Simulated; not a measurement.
Species: Bk64+. Configuration: [Ar] 3d10 4s2 4p3. All-electron calculation, Dirac Kohn-Sham, PBE, spin-unpolarised, spherical densities, finite nucleus; open shells fill j = l - 1/2 first; Fermi nuclear charge, rms radius 5.82 fm (estimated from 0.836 A^(1/3) + 0.57 fm). Program: a radial shooting solver on a logarithmic mesh with Libxc functionals.

Radial electron density D(r) = 4 pi r^2 rho(r):

```
   r/bohr * D(r) (the largest magnitude, 185, reaches the edge; | marks zero)
0.0005831 |    *
0.0006575 |    *
0.0007354 |     *
0.0008291 |      *
0.0009349 |       *
 0.001054 |         *
 0.001188 |          *
 0.001329 |            *
 0.001499 |              *
  0.00169 |                *
 0.001905 |                  *
 0.002148 |                     *
 0.002422 |                       *
 0.002709 |                          *
 0.003055 |                             *
 0.003444 |                                *
 0.003883 |                                   *
 0.004378 |                                      *
 0.004897 |                                        *
 0.005521 |                                          *
 0.006225 |                                            *
 0.007019 |                                             *
 0.007914 |                                             *
 0.008852 |                                             *
 0.009981 |                                            *
  0.01125 |                                           *
  0.01269 |                                         *
  0.01431 |                                        *
    0.016 |                                       *
  0.01804 |                                       *
  0.02034 |                                        *
  0.02293 |                                           *
  0.02586 |                                              *
  0.02916 |                                                 *
  0.03261 |                                                    *
  0.03677 |                                                      *
  0.04146 |                                                      *
  0.04674 |                                                   *
   0.0527 |                                               *
  0.05895 |                                            *
  0.06646 |                                         *
  0.07494 |                                         *
  0.08449 |                                           *
  0.09526 |                                               *
   0.1066 |                                                *
   0.1201 |                                               *
   0.1355 |                                          *
   0.1527 |                                  *
   0.1722 |                         *
   0.1926 |                  *
   0.2172 |              *
   0.2448 |           *
   0.2761 |        *
   0.3113 |      *
   0.3509 |   *
   0.3925 | *
   0.4426 |*
    0.499 *
   0.5626 *
   0.6344 *
   0.7096 *
      0.8 *
```

D(r) has 3 maxima, at r = 0.00791, 0.0383, 0.109 bohr, and minima at 0.0169, 0.0709 bohr, inside which lie 2.12, 10.83 electrons.

Run time: the calculation behind this took 0.09 s on one thread (processor not recorded).
